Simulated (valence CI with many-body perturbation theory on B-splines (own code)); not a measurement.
Results of a calculation; reference values are marked as such.
Bk⁹²⁺: magnetic and hyperfine properties of the levels

Level of theory: valence CI with perturbative core correlation (CI+MBPT): three valence electrons over a frozen Dirac-Fock core [He], radial functions for each j: 11 s, 11 p, 10 d, 8 f, 5 g, 2 h, with the one-electron correlation potential Σ1, the two-electron term Σ2, the three-electron term Σ3, Breit, model QED; selected CI, second order for the rest, scaled by the run's own slope (own B-spline code, finite nucleus).

The last digits are not significant, and no measured levels were compared; by estimate large intervals hold to a few tenths of a per cent, small ones and those within an open d or f shell to about a per cent.

A/g_I is the dipole constant over the nuclear g factor μ/I (μ in nuclear magnetons, uniformly magnetised nucleus), B/Q the quadrupole constant per barn. Both hold the static response of the core; the bare values leave it out. Large factors of s and p1/2 electrons are usually good to 5 to 10 %; those of open d and f shells near neutrality can be off by tens of per cent, and small factors of p3/2, d and f electrons come from cancelling terms and can be off by a factor of two or in sign, in half-filled shells by more. B is blank for J = 1/2, where it vanishes, and for nearly pure S terms. Energies count from the lowest level.

Levels are named by their leading jj configuration (3d3/2^4 stands for four electrons in 3d with j = 3/2), which in mixed levels can hold well under half, so a name can repeat and another be missing. Letters in brackets count levels of one name in rising energy.

| Level | E (eV) | g | A/g_I (MHz) | A/g_I bare | B/Q (MHz/b) | B/Q bare |
| --- | --- | --- | --- | --- | --- | --- |
| (2s^2 2p1/2) J=1/2 | 0 | 0.569 | 3.47e+07 | 3.46e+07 |  |  |
| (2s 2p1/2^2) J=1/2 | 447 | 1.936 | 9.67e+07 | 9.57e+07 |  |  |
| (2s^2 2p3/2) J=3/2 | 5319 | 1.269 | 2100000 | 2130000 | 4400000 | 4410000 |
| (2s 2p1/2 2p3/2) J=3/2 [a] | 5635 | 1.581 | 2.12e+07 | 2.10e+07 | 3440000 | 3440000 |
| (2s 2p1/2 2p3/2) J=5/2 | 5677 | 1.262 | 2.76e+07 | 2.74e+07 | 4110000 | 4120000 |
| (2s 2p1/2 2p3/2) J=3/2 [b] | 5793 | 0.949 | -89800 | 49500 | 2040000 | 2040000 |
| (2s 2p1/2 2p3/2) J=1/2 | 5794 | 1.276 | -4.04e+07 | -4.00e+07 |  |  |
| (2p1/2^2 2p3/2) J=3/2 | 6247 | 1.274 | 1970000 | 2070000 | 4310000 | 4320000 |
| (2s 2p3/2^2) J=5/2 | 10974 | 1.392 | 2.11e+07 | 2.10e+07 | 278000 | 278000 |
| (2s 2p3/2^2) J=1/2 | 11136 | 1.894 | 9.75e+07 | 9.65e+07 |  |  |
| (2s 2p3/2^2) J=3/2 | 11137 | 1.141 | -1.70e+07 | -1.68e+07 | -229000 | -229000 |
| (2p1/2 2p3/2^2) J=3/2 | 11489 | 1.409 | -4580000 | -4440000 | 113000 | 113000 |
| (2p1/2 2p3/2^2) J=5/2 | 11508 | 1.129 | 8570000 | 8610000 | -9690 | -9700 |
| (2p1/2 2p3/2^2) J=1/2 | 11598 | 0.569 | 3.49e+07 | 3.47e+07 |  |  |
| (2p3/2^3) J=3/2 | 16877 | 1.264 | 2010000 | 2100000 | -4450000 | -4450000 |
| (2s^2 3s) J=1/2 | 20698 | 1.962 | 2.87e+07 | 2.85e+07 |  |  |
| (2s^2 3p1/2) J=1/2 | 20838 | 0.634 | 1.07e+07 | 1.07e+07 |  |  |
| (2s 2p1/2 3s) J=1/2 [a] | 20997 | 2.342 | 5.75e+07 | 5.69e+07 |  |  |
| (2s 2p1/2 3s) J=3/2 | 21030 | 1.484 | 5.36e+07 | 5.32e+07 | -178000 | -178000 |
| (2s 2p1/2 3s) J=1/2 [b] | 21084 | 0.617 | 4.96e+07 | 4.93e+07 |  |  |
| (2s 2p1/2 3p1/2) J=1/2 [a] | 21113 | 0.224 | -3770000 | -3580000 |  |  |
| (2s 2p1/2 3p1/2) J=3/2 | 21146 | 1.039 | 4.77e+07 | 4.74e+07 | -171000 | -171000 |
| (2s 2p1/2 3p1/2) J=1/2 [b] | 21227 | 1.854 | 9.89e+07 | 9.80e+07 |  |  |
| (2p1/2^2 3s) J=1/2 | 21517 | 1.965 | 2.82e+07 | 2.80e+07 |  |  |
| (2p1/2^2 3p1/2) J=1/2 | 21622 | 0.625 | 1.09e+07 | 1.08e+07 |  |  |
| (2s^2 3p3/2) J=3/2 | 22410 | 1.305 | 653000 | 669000 | 1430000 | 1440000 |
| (2s^2 3d3/2) J=3/2 | 22487 | 0.772 | 410000 | 410000 | 280000 | 281000 |
| (2s 2p1/2 3p3/2) J=3/2 [a] | 22707 | 1.374 | 4020000 | 3990000 | 1410000 | 1410000 |
| (2s 2p1/2 3p3/2) J=5/2 | 22742 | 1.280 | 2.66e+07 | 2.64e+07 | 1240000 | 1250000 |
| (2s 2p1/2 3p3/2) J=3/2 [b] | 22752 | 1.219 | 1.48e+07 | 1.47e+07 | 428000 | 428000 |
| (2s 2p1/2 3p3/2) J=1/2 | 22756 | 1.344 | -4.31e+07 | -4.27e+07 |  |  |
| (2s 2p1/2 3d3/2) J=3/2 [a] | 22771 | 0.580 | -7330000 | -7230000 | 269000 | 270000 |
| (2s 2p1/2 3d3/2) J=5/2 | 22808 | 0.965 | 2.67e+07 | 2.65e+07 | 114000 | 115000 |
| (2s 2p1/2 3d3/2) J=3/2 [b] | 22828 | 1.095 | 2.56e+07 | 2.53e+07 | 189000 | 189000 |
| (2s 2p1/2 3d3/2) J=1/2 | 22833 | 0.453 | -4.35e+07 | -4.32e+07 |  |  |
| (2s^2 3d5/2) J=5/2 | 22862 | 1.175 | 414000 | 412000 | 302000 | 303000 |
| (2s 2p1/2 3d5/2) J=5/2 [a] | 23151 | 1.282 | 5560000 | 5490000 | 286000 | 287000 |
| (2s 2p1/2 3d5/2) J=7/2 | 23186 | 1.194 | 1.91e+07 | 1.89e+07 | 107000 | 109000 |
| (2s 2p1/2 3d5/2) J=3/2 | 23190 | 1.201 | -1.51e+07 | -1.50e+07 | 674000 | 675000 |
| (2s 2p1/2 3d5/2) J=5/2 [b] | 23201 | 1.069 | 2320000 | 2330000 | 361000 | 362000 |

Run time: the run behind this took 1.8 min of wall time on one thread of Intel Xeon Platinum 8259CL (Skylake/Cascade Lake). The host was shared with other jobs, which can slow a run.
